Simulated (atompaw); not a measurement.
**thallium (Tl): PAW (atompaw) pseudisation with PBE, scalar-relativistic reference atom.**

```json
{
 "Element": "Tl",
 "Generator": "atompaw 4.2.0.5",
 "Type": "PAW",
 "Functional": "PBE",
 "Relativity": "scalar-relativistic",
 "Frozen core": "[Kr] 4d10 4f14 5s2",
 "Valence charge": "19",
 "Reference configuration": "5p6 5d10 6s2 6p1",
 "Partial waves": "6s (bound): rc 2.00 bohr; 6s channel at 0.05 Ry: rc 2.00 bohr; 5p (bound): rc 1.90 bohr; 6p (bound): rc 2.00 bohr; 5d (bound): rc 2.00 bohr; 5d channel at 1.85 Ry: rc 1.60 bohr",
 "Local potential": "troulliermartins scheme with l = 3 at 0 Ry, radius 1.30 bohr",
 "Core correction": "smooth core density matched at 1.90 bohr",
 "Augmentation charge": "sinc compensation charge, radius 1.85 bohr; PAW radius 2.00 bohr; waves and projectors: custom rrkj vanderbiltortho"
}
```

Problem. Does the generator finish with these settings?

Solution. No. atompaw 4.2.0.5 stopped with "atompaw: The overlap operator has at least one negative eigenvalue!": the overlap operator built from these waves and projectors is not positive definite.

Time and hardware: the atompaw run behind this lasted 9.7 s of wall time on one thread (processor not recorded).
